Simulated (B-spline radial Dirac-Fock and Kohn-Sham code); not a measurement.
## Fr⁺: non-radiative channels of the N6 vacancy

System: the Fr⁺ ion, configuration 1s2 2s2 2p6 3s2 3p6 3d10 4s2 4p6 4d10 4f14 5s2 5p6 5d10 6s2 6p6, inside a Watson sphere of charge -1 and radius 1.8 Å (a model of the Madelung potential; inside it an electron's potential energy is raised by 8.0 eV).

Model: a relativistic independent-particle model: LDA orbitals of the hole state, radiative multipoles to third order, Auger rates from the Coulomb interaction with a continuum orbital, Dirac-Fock energies. Program: a radial atomic solver. Kinetic energies are configuration averages from the vacuum level; the two-hole energies are estimated from single-hole states.

```
transition  kinetic energy (eV)  width (meV)  share (%)
   N6-O3O4                30.88         17.9       15.1
   N6-O2P1                32.03         5.34        4.5
   N6-O3O5                37.14         8.61        7.2
   N6-O2P2                49.41         2.38        2.0
   N6-O2P3                55.04         4.14        3.5
   N6-O3P1                67.75         2.44        2.1
   N6-O3P2                84.82         2.42        2.0
   N6-O3P3                90.78         1.41        1.2
   N6-O4O4                115.8         21.5       18.1
   N6-O4O5                120.7         31.0       26.1
   N6-O5O5                126.0         3.39        2.9
   N6-O4P1                151.9         1.83        1.5
   N6-O4P2                169.1         5.35        4.5
   N6-O5P2                174.0         4.17        3.5
   N6-O4P3                174.8         3.83        3.2
   N6-O5P3                179.9         1.75        1.5
```

The listed channels hold 99 % of the non-radiative rate. Summed by principal shells, of 0.119 eV in all: NOO 69.4 %, NOP 30.0 %, NPP 0.6 %.

Values without a named source are computed, but for edge energies of neutral atoms, which are taken from tables.
